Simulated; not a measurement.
Species: the dubnium ion Db68+. Configuration: [Kr] 4d1.

All-electron calculation, scalar-relativistic Kohn-Sham, PBE, spin-polarised, spherical densities, point nucleus; open shells are filled with parallel spins first (spin-orbit coupling, left out, can overturn this in heavy ions). Program: a radial shooting solver on a logarithmic mesh with Libxc functionals.

Energy parts (eV):
total: -964094.60
kinetic: 1254056.31
electron-nucleus: -2360318.57
Hartree: 153708.47
exchange-correlation: -11540.81

Orbitals (lengths in bohr, moments of r in powers of bohr; <r^-3> diverges for s and p1/2; r(90%) holds 90 % of the orbital's charge):
orbital  occ.  eigenvalue (eV)      <r>  r(90%)  <r^-3>
1s up       1        -166721.8  0.01100  0.0208       -
1s down     1        -166721.7  0.01100  0.0208       -
2s up       1        -36375.08  0.04613  0.0727       -
2s down     1        -36373.22  0.04613  0.0727       -
2p up       3        -29326.84  0.04514  0.0741   85730
2p down     3        -29325.13  0.04514  0.0741   85740
3s up       1        -12584.85   0.1185   0.174       -
3s down     1        -12583.83   0.1185   0.174       -
3p up       3        -10662.12   0.1256   0.188   22770
3p down     3        -10660.96   0.1255   0.188   22770
3d up       5        -9404.879   0.1146   0.176    2197
3d down     5        -9403.165   0.1146   0.176    2197
4s up       1        -6000.180   0.2371   0.336       -
4s down     1        -5994.754   0.2371   0.336       -
4p up       3        -5296.036   0.2541   0.363    8075
4p down     3        -5290.659   0.2541   0.363    8072
4d up       1        -4795.268   0.2520   0.366   779.2
4d down     0        -4789.894   0.2521   0.366   779.2
5s up       0        -3490.741   0.4019   0.558       -
5s down     0        -3488.195   0.4021   0.558       -
5p up       0        -3165.909   0.4288   0.597    3712
5p down     0        -3163.546   0.4290   0.597    3710

The highest occupied level is 4d up at -4795.3 eV. Summed over all electrons, <r^2> = 0.9539 bohr^2, which gives a Langevin (diamagnetic) susceptibility term of -0.756 x 10^-6 cm^3/mol.

Run on one thread of a shared host, so times are rough (Arm Neoverse N1): 0.31 s of CPU time, 0.31 s wall, 14 iterations on 2476 mesh points.
